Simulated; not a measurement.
Reactions of C₂H₅ClFGaO (`CC[O][Ga]([F])[Cl]`).

Isolated molecules relaxed with PBE0-D4/def2-TZVP; ΔE leaves out vibrations. CCSD(T)/CBS is the MP2 limit (def2-TZVPP, def2-QZVPP) plus CCSD(T) − MP2 in def2-TZVPP, frozen cores. Elements past krypton have def2 core potentials. For Ga, Ge, In outer-core shells are correlated without core-valence functions, which leaves a few kJ/mol of doubt a bond. Scalar relativity is left out up to krypton. One conformer a species, not always the lowest.

Problem. Order these by ΔE at CCSD(T)/CBS, lowest first. (An estimate is asked.)
A. `CC[O][Ga]([F])[Cl]` + `[NH2][ZnH]` → `C[CH2][Zn][NH2]` + `[OH][Ga]([F])[Cl]`
B. `CC[O][Ga]([F])[Cl]` + `CC[SiH2]C` → `C[SiH2][Ga]([F])[Cl]` + `CCOCC`
C. `CC[O][Ga]([F])[Cl]` + `CBCl` → `[F][GaH][Cl]` + `CCOB(C)Cl`
D. `CC[O][Ga]([F])[Cl]` + `[F][GeH3]` → `[F][Ga]([F])[Cl]` + `CC[O][GeH3]`
E. `CC[O][Ga]([F])[Cl]` + `CC(C)BS` → `CC[O][Ga]([CH3])[F]` + `CC(Cl)BS`
F. `CC[O][Ga]([F])[Cl]` + `O=C/C=C\O` → `[F][Ga-]1([Cl])[O]C=CC=[O+]1` + `CCO`
G. `CC[O][Ga]([F])[Cl]` + `C[O][GeH]([OH])[O]C` → `[OH][Ga]([F])[Cl]` + `CC[O][GeH]([O]C)[O]C`
H. `CC[O][Ga]([F])[Cl]` + `[F][In]([F])[SiH3]` → `[F][Ga]([SiH3])[Cl]` + `CC[O][In]([F])[F]`

Solution. F (-114.3 kJ/mol), C (-101.7 kJ/mol), A (-55.7 kJ/mol), G (+1.2 kJ/mol), D (+14.0 kJ/mol), H (+55.9 kJ/mol), B (+77.1 kJ/mol), E (+108.0 kJ/mol).

Largest T1 diagnostic: 0.018, for `O=C/C=C\O`.

Wall times of runs on species here: PBE0-D4/def2-TZVP vibrational analysis (19 runs), 24 s to 4.3 min each. They ran on 2 to 4 threads of various AMD EPYC, Arm Neoverse and Intel Xeon processors (where recorded), plus one NVIDIA H100 GPU for 3 of the runs. Some shared hosts and GPUs; development build.
